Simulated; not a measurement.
Two isomers of CH5NOSeSi: A = `N[SiH2]C(=O)[SeH]`, B = `N=C(O)[SiH2][SeH]`.

Calculated with an electronic-structure code (gas phase, PBE0-D4/def2-TZVP geometries, no zero-point term in ΔE). CCSD(T)/CBS is the MP2 limit (def2-TZVPP, def2-QZVPP) plus CCSD(T) − MP2 in def2-TZVPP, frozen cores. DFT in def2-TZVPP. B3LYP here is the variant with VWN-RPA as its local correlation; programs differ in this. For Se outer-core shells are correlated without core-valence functions, which leaves a few kJ/mol of doubt a bond. Scalar relativity is left out up to krypton. Each species was taken in one conformer, which may not be the lowest.

**Question.** Which is lower in electronic energy at CCSD(T)/CBS, and by how much? (Estimate.)

**Answer.** Computed: A, by 4.2 kcal/mol.

**Question.** Give E(B) − E(A) in kcal/mol with ωB97M-V, B3LYP, CCSD/def2-TZVPP, HF/def2-TZVPP, PBE0-D4, PBE-D4, r2SCAN-D4. (Best estimate.)

**Answer.** Computed: ωB97M-V 3.6, B3LYP 6.0, CCSD/def2-TZVPP 3.5, HF/def2-TZVPP 2.1, PBE0-D4 3.4, PBE-D4 5.6, r2SCAN-D4 6.2. None reverses the order clearly.

Largest T1 diagnostic: 0.014.

From PBE to PBE0 (25 % exact exchange), in def2-TZVPP and without D4, E(B) − E(A) moves by −2.1 kcal/mol. In def2-TZVPP, CCSD(T) changes the Hartree–Fock value by +2.1 kcal/mol (the triples alone add +0.7 kcal/mol) and MP2 changes it by +2.8 kcal/mol.

Wall-clock times of runs on species here (10 atoms): PBE-D4/def2-TZVPP single point (2 runs), 2.3 to 3.3 s each; r2SCAN-D4/def2-TZVPP single point (2 runs), 3.8 to 6.5 s each; MP2/def2-QZVPP single point (2 runs), 23 to 34 s each; CCSD(T)/def2-TZVPP single point (2 runs), 2.4 to 4.8 min each. They ran on 4 threads of Arm Neoverse V1 or Intel Xeon Platinum 8488C. The hosts were shared, so the times are rough. The program was a development build.
